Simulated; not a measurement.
Results of a calculation; reference values are marked as such.
Problem. The mean radii <r> (bohr) of the occupied orbitals of an atom or ion are listed with their occupations. Level of theory: Dirac Kohn-Sham, LDA (Slater exchange, VWN5 correlation), spin-unpolarised, spherical densities, finite nucleus; Fermi nuclear charge, rms radius of each element as measured or else 0.836 A^(1/3) + 0.57 fm (a radial shooting solver on a logarithmic mesh with Libxc functionals).

| orbital | occ. | <r> |
|---|---|---|
| 1s1/2 | 2 | 0.01221 |
| 2s1/2 | 2 | 0.05035 |
| 2p1/2 | 2 | 0.04026 |
| 2p3/2 | 4 | 0.05149 |
| 3s1/2 | 2 | 0.1316 |
| 3p1/2 | 2 | 0.1229 |
| 3p3/2 | 4 | 0.1430 |
| 3d3/2 | 4 | 0.1227 |
| 3d5/2 | 6 | 0.1285 |
| 4s1/2 | 2 | 0.2841 |
| 4p1/2 | 2 | 0.2809 |
| 4p3/2 | 4 | 0.3196 |
| 4d3/2 | 4 | 0.3134 |
| 4d5/2 | 6 | 0.3245 |
| 4f5/2 | 6 | 0.3076 |
| 4f7/2 | 8 | 0.3130 |
| 5s1/2 | 2 | 0.5784 |
| 5p1/2 | 2 | 0.5959 |
| 5p3/2 | 4 | 0.6775 |
| 5d3/2 | 4 | 0.7427 |
| 5d5/2 | 6 | 0.7710 |
| 6s1/2 | 2 | 1.281 |
| 6p1/2 | 2 | 1.430 |
| 6p3/2 | 4 | 1.715 |
| 5f5/2 | 6 | 1.137 |
| 5f7/2 | 5 | 1.186 |
| 7s1/2 | 1 | 3.502 |

Name the element and its charge. Open shells, if any, fill j = l - 1/2 first.

Solution. Z = 99, einsteinium, charge +1: Es+ in [Rn] 5f11 7s1. The 1s radius gives Z: for a bare nucleus <r> = (2 gamma + 1)/(2Z) with gamma = sqrt(1 - (Z/c)^2), 0.01203 bohr for Z = 99, and screening makes it slightly larger (0.01221 here). The occupations add up to 98, and the charge is Z minus that.

Run time: the calculation behind this took 0.27 s of wall time on one thread (processor not recorded).
